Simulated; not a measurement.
A structure relaxed at PBE-D4/def2-SVP, charge 0, singlet:

```
atom    x (Å)    y (Å)    z (Å)
 Si1   0.0932   0.9617   0.2203
  N2   0.5961  -0.7282   0.0971
  C3   1.5871  -1.1075  -0.8923
  C4  -0.2302  -1.8270   0.5778
  C5  -1.3195  -2.3088  -0.3925
  H6   2.2483  -1.9186  -0.5045
  H7   1.1587  -1.4744  -1.8588
  H8   2.2426  -0.2474  -1.1391
  H9   0.4377  -2.6856   0.8302
 H10  -0.7052  -1.5285   1.5362
 H11  -1.8690  -3.1794   0.0224
 H12  -2.0585  -1.5052  -0.5934
 H13  -0.8912  -2.6199  -1.3675
 C14  -1.0712   1.1273   1.6992
 H15  -1.3342   2.1954   1.8454
 H16  -0.5978   0.7649   2.6345
 H17  -2.0194   0.5708   1.5526
 C18  -0.7934   1.5670  -1.3461
 H19  -1.0490   2.6457  -1.2810
 H20  -1.7338   1.0033  -1.5167
 H21  -0.1540   1.4291  -2.2430
 C22   1.6262   2.0401   0.4862
 H23   2.3147   2.0163  -0.3834
 H24   2.1940   1.7104   1.3799
 H25   1.3276   3.0986   0.6367
```

Task: Give its formula, name or SMILES.

Result: Si(NMeEt)Me3 (C₆H₁₇NSi).

Task: Summarise the bond lengths by kind (pairs closer than 1.2 times the sum of covalent radii, bridged metal pairs left out).

Result: 3 × C–Si 1.89 to 1.90 Å; 2 × C–N 1.45 to 1.46 Å; 1 × C–C 1.54 Å; 1 × N–Si 1.77 Å; 17 × C–H 1.11 to 1.12 Å.

Timing: the PBE-D4/def2-SVP relaxation behind this (25 atoms in its input) took 30 s of wall time on 4 threads of Intel Xeon at 2.5 GHz. Command: `dft run in.yaml --threads 4 --pin off --events-out ev --progress --plain --max-ram 4787MiB`. The host was shared with other jobs. The program was a development build.
